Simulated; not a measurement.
Reaction (cleavage of the Al–B bond): `[BH2][AlH][CH3]` + `C#CO` → `C#C[O][AlH][CH3]` + BH₃

Isolated molecules relaxed with PBE0-D4/def2-TZVP; ΔE leaves out vibrations. CBS: MP2 limit from def2 TZ/QZ plus the TZ coupled-cluster correction, frozen cores. This one scheme is used for every species. Functionals use def2-TZVPP. B3LYP here is the variant with VWN-RPA as its local correlation; programs differ in this. HSE06 is defined as in plane-wave codes. Each species was taken in one conformer, which may not be the lowest.

Question: Is it downhill or uphill in electronic energy at CCSD(T)/CBS, and by how much? (Best estimate.)

Answer: the program gave: Downhill: ΔE = -192.2 kJ/mol.

Question: What do these levels give: BLYP-D4, B3LYP-D4, B2PLYP, BLYP, PBE0, B3LYP, r2SCANh, HSE06, CAM-B3LYP, HF/def2-SVP, CCSD(T)/def2-SVP, SCS-MP2/def2-QZVPP? (Best estimate.)

Answer: The calculation gave: BLYP-D4 -193.6, B3LYP-D4 -196.4, B2PLYP -198.8, BLYP -188.9, PBE0 -177.0, B3LYP -192.7, r2SCANh -191.8, HSE06 -176.7, CAM-B3LYP -197.0, HF/def2-SVP -199.4, CCSD(T)/def2-SVP -188.8, SCS-MP2/def2-QZVPP -204.0 kJ/mol.

Largest T1 diagnostic among the species: 0.013.

The D4 term adds −3.7 kJ/mol with B3LYP and −2.2 kJ/mol with PBE0; it sums over pairs of atoms, weighted by their polarisabilities, and B3LYP, whose exchange is more repulsive, gets the larger term. From BLYP to BHLYP (50 % exact exchange), in def2-TZVPP and without D4, ΔE moves by −11.2 kJ/mol.

Wall times of runs on species here (4 to 10 atoms): CCSD(T)/def2-SVP single point (4 runs), 0.3 to 6 s each; B3LYP-D4/def2-TZVPP single point (4 runs), 0.55 to 7 s each; CCSD(T)/def2-TZVPP single point (4 runs), 0.85 s to 9.4 min each; PBE0-D4/def2-TZVP vibrational analysis (4 runs), 3.5 s to 3.7 min each. They ran on 2 to 4 threads of Arm Neoverse V1 or Arm Neoverse V2 (where recorded). Some hosts were shared, so the times are rough. The program was a development build.
